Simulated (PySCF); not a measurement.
Trends in electronic spectra. Theory: TDDFT B3LYP/def2-SVPD, vertical, gas phase, core orbitals frozen in the response in PySCF 2.14.0, density-fitted response routines. Geometries: PBE0-D3(BJ)/def2-SVP; one conformer of each isolated species. Triplets are in the Tamm–Dancoff approximation. Atoms past krypton carry core potentials; spin–orbit coupling is left out. Ions are computed without counter-ions or solvent.

Question: Rank by computed LUMO energy, lowest first.
A. `[SiH3][S][GeH]1[CH2]CC[CH2]1`
B. `C(CC)C1CCC=1`
C. `C[O][Cu]<-[AsH3]`
D. `[C@H]12CC[C@@H](C2)[C@H]1C`
E. `Bc1ccccc1C`
F. `[H][Ga]([H])([H])(<-[NH](C)C)<-[NH](C)C`
G. `[O+]#[C-]->[Nb-](<-[C-]#[O+])(<-[C-]#[O+])(<-[C-]#[O+])(<-[C-]#[O+])<-[C-]#[O+]`

Answer: E (-2.22 eV), C (-1.13 eV), A (-0.25 eV), F (0.09 eV), B (0.26 eV), D (0.55 eV), G (2.17 eV).

| SMILES | LUMO (eV) | gap (eV) | T1 (eV) | HOMO (eV) | f (S1) | S1 mainly |
| --- | --- | --- | --- | --- | --- | --- |
| Bc1ccccc1C | -2.22 | 4.81 | – | -7.03 | 0.038 | H→L (93%) |
| C[O][Cu]<-[AsH3] | -1.13 | 4.38 | 3.39 | -5.52 | 0.000 | H→L (98%) |
| [SiH3][S][GeH]1[CH2]CC[CH2]1 | -0.25 | 6.56 | 5.17 | -6.81 | 0.018 | H→L (96%) |
| [H][Ga]([H])([H])(<-[NH](C)C)<-[NH](C)C | 0.09 | 6.58 | 5.69 | -6.49 | 0.003 | H→L (97%) |
| CCCC1=CCC1 | 0.26 | 6.83 | – | -6.57 | 0.019 | H→L+1 (69%) |
| C[C@H]1[C@@H]2CC[C@H]1C2 | 0.55 | 8.44 | 7.46 | -7.89 | 0.018 | H→L (98%) |
| [O+]#[C-]->[Nb-](<-[C-]#[O+])(<-[C-]#[O+])(<-[C-]#[O+])(<-[C-]#[O+])<-[C-]#[O+] | 2.17 | 3.86 | 2.49 | -1.69 | 0.000 | H-2/H-1/H→L/L+1/L+2 (≥77%) |

H and L stand for HOMO and LUMO; a dash means that no computed state gives the value. A slash joins orbitals within 0.01 eV of each other, whose weights are summed (≥ marks a lower bound).

- `Bc1ccccc1C`: Löwdin shares by element: HOMO carbon 70% or more (atoms not listed hold the other 30%); LUMO carbon 35% or more, boron 33% (atoms not listed hold the other 32%).
- `C[O][Cu]<-[AsH3]`: for S1 the Löwdin share of copper is 14% in HOMO and 25% in LUMO.
- `[SiH3][S][GeH]1[CH2]CC[CH2]1`: Löwdin shares by element: HOMO sulfur 66%, silicon 9%, germanium 8%, carbon 6% or more; LUMO sulfur 30%, germanium 20%, silicon 13%, hydrogen 9% or more (atoms not listed hold the other 28%).
- `[H][Ga]([H])([H])(<-[NH](C)C)<-[NH](C)C`: Löwdin shares by element: HOMO nitrogen 49%, gallium 15%, hydrogen 6% or more (atoms not listed hold the other 31%); LUMO gallium 35%, hydrogen 10% or more, carbon 5% or more (atoms not listed hold the other 50%).
- `CCCC1=CCC1`: Löwdin shares by element: HOMO carbon 78% or more (atoms not listed hold the other 22%); LUMO carbon 55% or more, hydrogen 8% or more (atoms not listed hold the other 37%).
- `C[C@H]1[C@@H]2CC[C@H]1C2`: Löwdin shares by element: HOMO carbon 63% or more (atoms not listed hold the other 37%); LUMO carbon 34% or more (atoms not listed hold the other 66%).
- `[O+]#[C-]->[Nb-](<-[C-]#[O+])(<-[C-]#[O+])(<-[C-]#[O+])(<-[C-]#[O+])<-[C-]#[O+]`: for S1 the Löwdin share of niobium is 41% in HOMO and at most 10% in LUMO.

Time and hardware: 7 timed runs behind this (TDDFT B3LYP/def2-SVPD; inputs of 10 to 24 atoms) needed 43 s to 5.7 min of wall time each (median 1.9 min), on 1 to 2 threads of various AMD EPYC, Arm Neoverse and Intel Xeon processors (where recorded). Some hosts were shared with other jobs, which can slow a run.
